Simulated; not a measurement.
All-electron atom: the einsteinium ion Es3+ in [Rn] 5f10 (the NIST ground configuration). Calculated with a radial shooting solver on a logarithmic mesh with Libxc functionals: non-relativistic Kohn-Sham, LDA (Slater exchange, Perdew-Wang correlation), spin-polarised, spherical densities, point nucleus; open shells are filled with parallel spins first (spin-orbit coupling, left out, can overturn this in heavy ions); relativity is left out, which matters for an element this heavy.

Radial electron density D(r) = 4 pi r^2 rho(r):

```
   r/bohr * D(r) (the largest magnitude, 187, reaches the edge; | marks zero)
 0.000684 |*
  0.00079 |*
0.0009123 | *
 0.001062 | *
 0.001227 |  *
 0.001428 |   *
 0.001649 |    *
 0.001905 |     *
 0.002217 |       *
 0.002561 |         *
 0.002957 |            *
 0.003443 |               *
 0.003976 |                  *
 0.004592 |                     *
 0.005345 |                         *
 0.006173 |                            *
 0.007187 |                                *
   0.0083 |                                  *
 0.009585 |                                    *
  0.01116 |                                     *
  0.01289 |                                     *
  0.01488 |                                    *
  0.01733 |                                   *
  0.02001 |                                  *
  0.02311 |                                    *
   0.0269 |                                       *
  0.03107 |                                            *
  0.03617 |                                                 *
  0.04177 |                                                     *
  0.04824 |                                                      *
  0.05616 |                                                    *
  0.06486 |                                                 *
  0.07491 |                                               *
   0.0872 |                                                *
   0.1007 |                                                   *
   0.1172 |                                                     *
   0.1354 |                                                   *
   0.1564 |                                            *
    0.182 |                                      *
   0.2102 |                                     *
   0.2428 |                                       *
   0.2827 |                                        *
   0.3264 |                                   *
    0.377 |                         *
   0.4389 |                *
   0.5069 |             *
   0.5901 |              *
   0.6815 |              *
    0.787 |           *
   0.9162 |        *
    1.058 |     *
    1.222 |    *
    1.423 |   *
    1.643 |  *
    1.897 | *
    2.209 |*
    2.551 *
     2.97 *
     3.43 *
    3.961 *
    4.611 *
    5.325 *
```

D(r) has 5 maxima, at r = 0.0115, 0.0471, 0.117, 0.269, 0.634 bohr, and minima at 0.0194, 0.0767, 0.202, 0.523 bohr, inside which lie 1.91, 11.38, 31.34, 62.16 electrons.

Cost: the calculation behind this took 4.3 s on one thread (processor not recorded).
